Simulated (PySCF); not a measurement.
Isomers of C8H9N, from PySCF, PBE0-D3(BJ)/def2-SVP geometry optimisation, gas phase. One conformer each, no zero-point energy, no frequencies.

Task: Which isomer lies lowest at this level?
A. `[CH2:1]=[C:2]1[CH2:3][C@H:4]([CH2:5][C:6]#[N:7])[C:8]1=[CH2:9]` with C3–C4–C5–C6 -172°: A = 3610, B = 1051, C = 854.8 MHz, dipole 3.81 D
B. `[H]/[N:1]=[CH:2]\[C:3]1=[CH:4][CH:5]=[CH:6][CH2:7][CH:8]=[CH:9]1` with N1–C2–C3–C4 175°, C3–C4–C5–C6 31°, C5–C6–C7–C8 -67°, C6–C7–C8–C9 68°, C2–C3–C9–C8 153°: A = 3406, B = 1247, C = 969.2 MHz, dipole 3.34 D
C. `[H]/[N:1]=[CH:2]\[C:3]1=[CH:4][CH:5]=[CH:6][C:7]12[CH2:8][CH2:9]2` with N1–C2–C3–C4 1°: A = 2452, B = 1636, C = 1062 MHz, dipole 3.11 D

Result: B. That is `[H]/N=C\C1=CC=CCC=C1`, 6.5 kcal/mol below the next.

```
               SMILES                                                      mapped SMILES      E (Eh)  relative (kcal/mol)  relative (kJ/mol)  dipole (D)
 [H]/N=C\C1=CC=CCC=C1   [H]/[N:1]=[CH:2]\[C:3]1=[CH:4][CH:5]=[CH:6][CH2:7][CH:8]=[CH:9]1  -364.27495                  0.0                0.0        3.34
[H]/N=C\C1=CC=CC12CC2  [H]/[N:1]=[CH:2]\[C:3]1=[CH:4][CH:5]=[CH:6][C:7]12[CH2:8][CH2:9]2  -364.26456                  6.5               27.3        3.11
 C=C1C[C@H](CC#N)C1=C     [CH2:1]=[C:2]1[CH2:3][C@H:4]([CH2:5][C:6]#[N:7])[C:8]1=[CH2:9]  -364.24939                 16.0               67.1        3.81
```

As drawn, the lowest has a C=N bond and an N–H bond, which the highest lacks; the highest has a four-membered ring and a C≡N group, which the lowest lacks.

Cost: 3 timed runs behind this (PBE0-D3(BJ)/def2-SVP geometry optimisation; inputs of 18 atoms) needed 27 s to 1.8 min of wall time each, on one thread of AMD EPYC 9R14 (where recorded). Some hosts were shared with other jobs, which can slow a run.
